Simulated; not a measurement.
C₂₁H₁₅O₆Rh⁻, that is Rh(trop)3 with one electron more. Charge -1, multiplicity 2. Geometry r2SCAN-D4/def2-SVP, that of the neutral singlet; atoms count from 1.

```xyz
43

Rh    0.002   -0.001   -0.003
O    -1.600   -1.205    0.067
C    -2.304   -1.184   -1.014
C    -3.452   -2.006   -1.071
C    -4.393   -2.182   -2.081
C    -4.470   -1.592   -3.347
C    -3.581   -0.660   -3.892
C    -2.433   -0.095   -3.343
C    -1.821   -0.292   -2.084
O    -0.739    0.363   -1.830
H    -3.595   -2.582   -0.150
H    -5.192   -2.894   -1.843
H    -5.313   -1.891   -3.977
H    -3.819   -0.317   -4.906
H    -1.886    0.624   -3.961
O     0.716   -0.513    1.799
C     1.480   -1.552    1.771
C     2.049   -1.987    2.990
C     2.886   -3.065    3.267
C     3.412   -4.035    2.408
C     3.204   -4.135    1.029
C     2.449   -3.329    0.180
C     1.676   -2.176    0.450
O     1.079   -1.605   -0.541
H     1.760   -1.350    3.832
H     3.173   -3.161    4.321
H     4.055   -4.795    2.863
H     3.707   -4.973    0.534
H     2.431   -3.601   -0.880
O    -0.959    1.643    0.623
C    -0.213    2.695    0.643
C    -0.799    3.913    1.058
C    -0.250    5.186    1.192
C     1.053    5.629    0.946
C     2.130    4.859    0.494
C     2.187    3.503    0.182
C     1.188    2.505    0.223
O     1.514    1.309   -0.135
H    -1.858    3.797    1.312
H    -0.952    5.951    1.542
H     1.252    6.690    1.125
H     3.075    5.398    0.364
H     3.151    3.110   -0.158
```

In the def2 sets Rh takes a core potential; there is no spin–orbit coupling. Single mean-field runs in def2-TZVP are fitted with def2-universal-jkfit. The highest occupied level of the charge -1 doublet lies above zero (up to 0.33 eV). By energy differences its removal costs 0.77 eV (vertical, to the charge 0 singlet, at PBE0-D4/def2-TZVP); self-interaction error and the lack of diffuse functions both raise the level.

**Question.** Estimate the Mulliken populations of the heavy atoms from the PBE0/def2-TZVP orbitals of the program.

**Answer.** 
```tsv
atom	charge (e)	spin (α − β)	d electrons
Rh1	0.68	-0.01	7.25
O2	-0.44	0.02	–
C3	0.36	0.06	–
C4	-0.28	0.06	–
C5	-0.06	-0.02	–
C6	-0.20	0.11	–
C7	-0.06	-0.02	–
C8	-0.28	0.06	–
C9	0.36	0.06	–
O10	-0.44	0.02	–
O16	-0.44	0.02	–
C17	0.36	0.06	–
C18	-0.28	0.06	–
C19	-0.06	-0.02	–
C20	-0.20	0.11	–
C21	-0.06	-0.02	–
C22	-0.28	0.06	–
C23	0.36	0.06	–
O24	-0.44	0.02	–
O30	-0.44	0.02	–
C31	0.36	0.06	–
C32	-0.28	0.06	–
C33	-0.06	-0.02	–
C34	-0.20	0.11	–
C35	-0.06	-0.02	–
C36	-0.28	0.06	–
C37	0.36	0.06	–
O38	-0.44	0.02	–
```
Mulliken values and Mayer orders depend strongly on the basis.

**Question.** Where does the spin sit?

**Answer.** Summed by element: Rh -0.01, O 0.12, C 0.94, H -0.05, of 1 unpaired in all. Largest on single atoms: C34 0.11, C6 0.11, C20 0.11.

**Question.** And the Mayer bond orders between bonded heavy atoms (over 0.3)?

**Answer.** Rh1–O2 0.53 (2.01 Å); Rh1–O10 0.53 (2.01 Å); Rh1–O16 0.53 (2.00 Å); Rh1–O24 0.53 (2.01 Å); Rh1–O30 0.53 (2.00 Å); Rh1–O38 0.53 (2.01 Å); O2–C3 1.17 (1.29 Å); C3–C4 1.32 (1.41 Å); C3–C9 1.12 (1.47 Å); C4–C5 1.50 (1.39 Å); C5–C6 1.38 (1.40 Å); C6–C7 1.38 (1.40 Å); C7–C8 1.50 (1.39 Å); C8–C9 1.32 (1.41 Å); C9–O10 1.17 (1.29 Å); O16–C17 1.17 (1.29 Å); C17–C18 1.32 (1.41 Å); C17–C23 1.12 (1.47 Å); C18–C19 1.50 (1.39 Å); C19–C20 1.38 (1.40 Å); C20–C21 1.38 (1.40 Å); C21–C22 1.50 (1.39 Å); C22–C23 1.32 (1.41 Å); C23–O24 1.18 (1.29 Å); O30–C31 1.17 (1.29 Å); C31–C32 1.32 (1.41 Å); C31–C37 1.12 (1.47 Å); C32–C33 1.50 (1.39 Å); C33–C34 1.38 (1.40 Å); C34–C35 1.38 (1.40 Å); C35–C36 1.49 (1.39 Å); C36–C37 1.32 (1.41 Å); C37–O38 1.18 (1.29 Å).
